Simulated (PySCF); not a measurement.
## Electric field gradients of SMILES [NH2][Y]([NH2])[NH2], H₆N₃Y

Cartesian coordinates in Å; atom numbers follow the order of the lines, from 1:
```xyz
10

Y     0.0108   -0.0050   -0.0034
N     2.1226    0.4022   -0.0252
H     2.8745   -0.2880   -0.0231
H     2.5906    1.3084   -0.0470
N    -1.4024    1.6168   -0.0112
H    -2.4210    1.5618    0.0077
H    -1.1865    2.6139   -0.0385
N    -0.6832   -2.0403    0.0404
H    -0.1257   -2.8947    0.0496
H    -1.6550   -2.3518    0.0551
```

Method: field gradients with picture change at PBE0/pcSseg-1 (x2c-TZVPall-2c with s functions decontracted on Y), two-component X2C with spin–orbit coupling (screened-nuclear two-electron part), isolated molecule, finite nuclei, PBE0-D3(BJ)/def2-SVP geometry; PySCF 2.14 with density-fitted X2C routines.

Quadrupole moments (barn): 14N 0.02044.

Question: Give Vzz, the asymmetry η and eQq/h.

Answer: 
```
nucleus     atoms  Vzz (au)     η  eQq/h (MHz)
    14N  N2/N5/N8     0.662  0.97         3.18
```

Question: What do the heavy atoms' gradients become without picture change?

Answer: 
| atoms | with picture change | without |
| --- | --- | --- |
| Y1 | 2.425 | 2.476 |

Vzz in au. Without picture change the untransformed operator acts on decoupled orbitals, whose amplitude near the nucleus is too large.

The PySCF run behind this (10 atoms in its input) took 81 s of wall time on one thread of Arm Neoverse V1, with a peak memory of 1.1 GiB. The host was shared with other jobs.
